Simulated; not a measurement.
The same group exchange along the group O, S, Se.

Calculated with an electronic-structure code (gas phase, PBE0-D4/def2-TZVP geometries, no zero-point term in ΔE). CBS: MP2 limit from def2 TZ/QZ plus the TZ coupled-cluster correction, frozen cores. This one scheme is used for every species. Functionals use def2-TZVPP. B3LYP here is the variant with VWN-RPA as its local correlation; programs differ in this. For Se outer-core shells are correlated without core-valence functions, which leaves a few kJ/mol of doubt a bond. Scalar relativity is left out up to krypton. One conformer a species, not always the lowest.

```json
{"reaction": "`NBO` + `FCC(F)F` → `OBF` + `NCC(F)F`", "CCSD(T)/CBS(def2) (kcal/mol)": "-15.1"}
{"reaction": "`NBS` + `FCC(F)F` → `FBS` + `NCC(F)F`", "CCSD(T)/CBS(def2) (kcal/mol)": "-9.8"}
{"reaction": "`NB[SeH]` + `FCC(F)F` → `FB[SeH]` + `NCC(F)F`", "CCSD(T)/CBS(def2) (kcal/mol)": "?"}
```

Fill in the missing values. (Best estimate.)

Computed: `NB[SeH]` + `FCC(F)F` → `FB[SeH]` + `NCC(F)F`: -8.9 kcal/mol.

Largest T1 diagnostic: 0.014, for `FBS`.

Wall-clock times of runs on species here (5 to 10 atoms): PBE0-D4/def2-TZVPP single point (8 runs), 0.65 to 2.6 s each on 2 to 4 threads; PBE0-D4/def2-TZVP vibrational analysis (7 runs), 15 to 86 s each on 2 threads. The processor was Arm Neoverse V1 (where recorded). Some hosts were shared, so the times are rough. The program was a development build.
